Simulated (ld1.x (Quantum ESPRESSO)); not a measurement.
# What one change does to a pseudopotential (uranium (U), TM)

ld1.x (Quantum ESPRESSO) 7.5 input, shortened:

```
&input
   title='U', zed=92., rel=1, dft='PBE', iswitch=3,
   config='[Rn] 5f3 6d1 7s2 7p0'
 /
 &inputp
   pseudotype=2, tm=.true., lloc=-2, rcloc=2.30,
   nlcc=.true., rcore=1.25
 /
4
7S  1  0   2.00   0.00  3.45  3.45  0.0
7P  2  1   0.00   0.00  3.45  3.45  0.0
6D  3  2   1.00   0.00  4.00  4.00  0.0
5F  4  3   3.00   0.00  1.70  1.70  0.0
 &test
   configts(1)='5f3 6d1 7s2 7p0'
 /
```

Change: local potential all-electron potential smoothed inside 4.18 bohr (lloc = -2).

Cutoffs: the cutoffs (Ry, on a coarse ladder) from which the occupation-weighted sum of valence levels, in a spherical-Bessel basis at the reference potential, stays within 10 and 1 mRy of its value at 400 Ry; they do not see the model core or the augmentation charge, which bear on the density cutoff. Errors are all-electron minus pseudo energies relative to the spin-unpolarised reference configuration.

Q: What does the change do?

A: The potential gets neither clearly harder nor softer (90 Ry and 100 Ry → 90 Ry and 100 Ry); the bound ghost in p, s disappears; the number of tests that count goes from 6 to 7; of the 6 tests that both files solve, the error grows in 1 and shrinks in 1 by more than 15 % and 0.3 meV (median size 72.3 → 65.5 meV). In the separable form a ghost depends on how the local part lies against the semilocal potential of the channel, so the choice of the local part can create or remove one.

```csv
quantity,base,changed
"cutoff, loose",90 Ry,90 Ry
"cutoff, tight",100 Ry,100 Ry
bound ghosts,"s, p",none
"tests counted (converged, no solver errors)",6 of 7,7 of 7
"error for 5f3 6d1 7s1 7p0, meV [ΔE 6.71 eV]",-13,-14
"error for 5f3 6d1 7s0 7p0, meV [ΔE 18.75 eV]",-70,-80
"error for 5f3 6d0 7s0 7p0, meV [ΔE 36.90 eV]",-277,-298
"error for 5f3 6d2 7s0 7p0, meV [ΔE 8.22 eV]",-48,-51
"error for 5f4 6d0 7s1 7p0, meV [ΔE 6.10 eV]",-418,-542
"error for 5f3 6d1 7s0 7p2, meV [ΔE 6.56 eV]",-74,-25
```

Base: Tests not counted: 5f2 6d2 7s2 7p0 (solver errors, printed error -160 eV). These tests converged, but a pseudo level misses the all-electron one widely, so the file describes the atom poorly there or has found another state: 5f3 6d0 7s0 7p0: empty 7s by 2.8 eV (a node warning on the way). A true bound ghost makes a file unfit for plane-wave use even where its test errors are small: the radial tests pick states by their node count and pass the ghost by. Where a test does run into it, the solver fails or the error is huge.

Timing: of two timed runs behind this, the shorter needed 2.4 s of wall time and the longer 3.6 s, on one thread (processor not recorded).
